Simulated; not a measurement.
Species: titanyl phthalocyanine, charge 0, multiplicity 1, gas phase. Level: B3LYP-D3(BJ)/def2-SVP // PBE-D3(BJ)/def2-SVP. B3LYP has the VWN-RPA correlation part, as in Gaussian. The multiplicity was assumed; other spin states weren't computed. The geometry has C4v symmetry (within 0.05 Å) and had no frequency check at the DFT level, so a distortion to lower symmetry isn't ruled out. 1 Ha = 27.2114 eV.

```json
[
 {"state (all at the geometry of the parent)": "parent, N electrons", "total energy (Ha)": "-2590.86041"},
 {"state (all at the geometry of the parent)": "N − 1 electrons", "total energy (Ha)": "-2590.62491"},
 {"state (all at the geometry of the parent)": "N + 1 electrons", "total energy (Ha)": "-2590.93920"}
]
```

Task: Work out the vertical ionisation energy, the vertical electron affinity, and from them the chemical potential μ = −(IE + EA)/2, the hardness η = IE − EA and the electrophilicity μ²/(2η).

Result: IE = E(N − 1) − E(N) = 0.23550 Ha = 6.41 eV. EA = E(N) − E(N + 1) = 0.07879 Ha = 2.14 eV. Both are measured against an electron at rest far away. Fundamental gap IE − EA = 4.27 eV. The basis has no diffuse functions, which puts the anion too high, so the affinity is too small and the gap too large. μ = −(6.41 + 2.14)/2 = -4.28 eV. η = 4.27 eV. μ²/(2η) = 2.15 eV.
